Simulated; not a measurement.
Starting geometry of a relaxation: [SiHCl3]+ (intended: bonds Si1–Cl2, Si1–Cl3, Si1–Cl4, Si1–H5), all coordinates scaled by 0.88.

```xyz
5

Si     0.0056    -0.0035     0.0947
Cl    -1.1306    -1.2363    -0.4683
Cl    -0.5615     1.5980    -0.3967
Cl     1.6048    -0.3071    -0.5972
H      0.0818    -0.0510     1.3675
```
Charge +1, spin multiplicity 2.

**Question.** Describe the outcome of relaxing it with PBE0/def2-TZVP, unrestricted as run.

**Answer.** After 5 energy evaluations the energy has fallen by 89.4 kcal/mol and the intended bonds are there. The end point (C3v): saddle of order 2, 131i, 130i cm⁻¹. The lowest imaginary mode moves mainly Cl4, Si1, Cl3, Cl2. The symmetry of the start probably held the run here.
Displaced along the imaginary mode, the structure relaxes by a further 5.54 kcal/mol and now the bonds are those of the previous point (now against before: Cl–Si 1.97/2.09 against 2.04 Å; sorted bond angles differing by up to 26°, perhaps another electronic state). The end point (Cs): minimum.

Final geometry:
```xyz
5

Si    -0.0438     0.1903     0.2358
Cl    -0.9399    -1.4680    -0.6741
Cl    -0.6753     1.9283    -0.4331
Cl     1.5876    -0.6016    -0.8094
H      0.0936     0.0151     1.6818
```

Another start of this set ends 6.26 kcal/mol lower at this level (bonds 1 Cl–H, 3 Cl–Si; C1). At the end point <S²> = 0.76. Bonds are judged by distance (1.2 times the sum of covalent radii, 1.32 for bridging hydrogen, 1.5 where pieces are held stiffly; atoms across a flat four-ring of two O, N, S or halogen bridges, and doubly bridged s-block atoms, are not joined).
